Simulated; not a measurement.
Start from `FC#C[SiH3]` and change one atom or group to get `[SiH3]C#CCBr`.

PBE0-D4/def2-TZVP geometries, multiplicity 1.

Scalar relativity is left out up to krypton.

```json
{"property": "HOMO–LUMO gap (PBE0/def2-TZVPP) / eV", "`FC#C[SiH3]`": "8.49"}
{"property": "HOMO energy (B3LYP/def2-TZVPP) / eV", "`FC#C[SiH3]`": "-7.97"}
{"property": "HOMO–LUMO gap (ωB97M-V/def2-TZVPP) / eV", "`FC#C[SiH3]`": "12.64"}
{"property": "size of the dipole moment (ωB97M-V/def2-TZVPP) / D", "`FC#C[SiH3]`": "0.03"}
{"property": "LUMO energy (PBE0/def2-TZVPP) / eV", "`FC#C[SiH3]`": "0.28"}
{"property": "size of the dipole moment (B3LYP/def2-TZVPP) / D", "`FC#C[SiH3]`": "0.01"}
```

Question: What does the change do to each property? (Estimate.)

Answer: the program gave:
```tsv
property	`[SiH3]C#CCBr`	shift
HOMO–LUMO gap (PBE0/def2-TZVPP) / eV	6.77	-1.72
HOMO energy (B3LYP/def2-TZVPP) / eV	-7.74	0.23
HOMO–LUMO gap (ωB97M-V/def2-TZVPP) / eV	10.99	-1.65
size of the dipole moment (ωB97M-V/def2-TZVPP) / D	1.47	1.44
LUMO energy (PBE0/def2-TZVPP) / eV	-1.22	-1.50
size of the dipole moment (B3LYP/def2-TZVPP) / D	1.49	1.48
```

With PBE0 the HOMO rises by 0.21 eV and the LUMO falls by 1.50 eV, so the gap narrows by about 1.71 eV. PBE moves the HOMO by 0.16 eV and ωB97M-V by 0.28 eV.

B3LYP here is the variant with VWN-RPA as its local correlation; programs differ in this.

Spin–orbit coupling is left out; it splits and shifts lone-pair levels of the heavy atoms by tenths of an eV.

Positive LUMOs are unbound, so they and the gaps depend on the basis.

Wall-clock times of runs on species here (7 to 10 atoms): PBE0-D4/def2-TZVPP single point (2 runs), 2 to 4.1 s each on 2 to 4 threads; B97M-V/def2-TZVPP single point, 7.5 s on 2 threads; wB97M-V/def2-TZVPP single point (2 runs), 8.5 to 15 s each on 2 to 4 threads; PBE0-D4/def2-TZVP relaxation (2 runs), 13 to 34 s each on 2 to 4 threads; PBE0-D4/def2-TZVP vibrational analysis, 67 s on 2 threads. The processor was Arm Neoverse V1. The hosts were shared with other jobs. The program was a development build.
